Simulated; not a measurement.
Consider the formal exchange of groups at the Se–C bond: `[OH][AlH][CH2][SeH]` + `COCO` → `COC(O)[SeH]` + `[CH3][AlH][OH]`.

Computed with an electronic-structure code on PBE0-D4/def2-TZVP structures; ΔE is electronic, products minus reactants. CBS: MP2 limit from def2 TZ/QZ plus the TZ coupled-cluster correction, frozen cores. This one scheme is used for every species. Functionals use def2-TZVPP. B3LYP here is the variant with VWN-RPA as its local correlation; programs differ in this. For Se outer-core shells are correlated without core-valence functions, which leaves a few kJ/mol of doubt a bond. Scalar relativity is left out up to krypton. One conformer a species, not always the lowest. Close contacts that the SMILES don't draw, and that count in the energies: Se···Al 2.72 Å in `[OH][AlH][CH2][SeH]`.

`[OH][AlH][CH2][SeH]`:

Z-matrix (Å, degrees):
```
Al
C 1 1.940
Se 1 2.721 2 47.3
O 1 1.701 2 115.4 3 -101.1
H 1 1.583 2 122.1 3 82.2
H 2 1.091 1 115.3 3 104.1
H 2 1.086 1 126.3 3 -111.4
H 3 1.470 1 85.1 2 102.4
H 4 0.955 1 122.8 2 169.3
```

`COCO`:

Z-matrix (Å, degrees):
```
C
O 1 1.410
H 1 1.090 2 107.2
H 1 1.098 2 110.9 3 118.9
H 1 1.094 2 111.6 3 -119.7
C 2 1.391 1 113.3 3 -179.1
O 6 1.398 2 113.5 1 -67.9
H 6 1.095 2 105.4 1 169.5
H 6 1.097 2 111.0 1 50.4
H 7 0.962 6 108.0 2 -64.4
```

`COC(O)[SeH]`:

```xyz
11

C     0.801   -1.442   -0.194
O    -0.230   -0.699    0.431
C    -0.466    0.509   -0.169
O     0.645    1.329    0.016
Se   -2.117    1.294    0.576
H     1.769   -0.945   -0.090
H     0.583   -1.588   -1.260
H     0.829   -2.411    0.301
H    -0.687    0.382   -1.243
H     0.426    2.211   -0.298
H    -1.553    1.360    1.930
```

`[CH3][AlH][OH]`:

Z-matrix (Å, degrees):
```
C
Al 1 1.941
H 1 1.092 2 111.9
H 1 1.095 2 111.0 3 120.7
H 1 1.095 2 111.2 3 -121.1
O 2 1.701 1 117.6 3 -3.3
H 2 1.589 1 124.2 3 176.8
H 6 0.956 2 122.5 1 -179.8
```

| level | ΔE (kJ/mol) | difference from CCSD(T)/CBS |
| --- | --- | --- |
| PBE-D4 | 12.5 | -3.3 |
| r2SCAN-D4 | 12.7 | -3.1 |
| B3LYP-D4 | 10.8 | -5.0 |
| ωB97M-V | 12.2 | -3.6 |
| B2PLYP | 12.4 | -3.4 |
| PBE | 12.2 | -3.6 |
| r2SCAN | 12.8 | -3.0 |
| CCSD/def2-TZVPP | 16.6 | 0.8 |
| CCSD(T)/def2-TZVPP | 16.4 | 0.6 |
| MP2/def2-QZVPP | 15.0 | -0.8 |
| CCSD(T)/CBS | 15.8 | 0 |

Largest T1 diagnostic among the species: 0.011.

From PBE to PBE0 (25 % exact exchange), in def2-TZVPP and without D4, ΔE moves by +3.1 kJ/mol.

CCSD(T)/CBS has its own doubt, a few kJ/mol and more with outer-core shells, so smaller differences from it don't rank the levels.

Wall-clock times of runs on species here (8 to 11 atoms): PBE-D4/def2-TZVPP single point (4 runs), 2.2 to 3.1 s each on 2 to 4 threads; B3LYP-D4/def2-TZVPP single point (4 runs), 3.7 to 5.5 s each on 2 to 4 threads; B97M-V/def2-TZVPP single point (3 runs), 8.5 to 11 s each on 2 to 4 threads; PBE0-D4/def2-TZVP relaxation (4 runs), 19 to 46 s each on 2 to 4 threads; CCSD(T)/def2-QZVPP single point, 31 s on one NVIDIA H100 GPU, with 2 threads; PBE0-D4/def2-TZVP vibrational analysis (3 runs), 98 s to 2.9 min each on 2 to 4 threads. They ran on various AMD EPYC and Arm Neoverse processors (where recorded). Some hosts and some GPUs were shared, so the times are rough. The program was a development build.
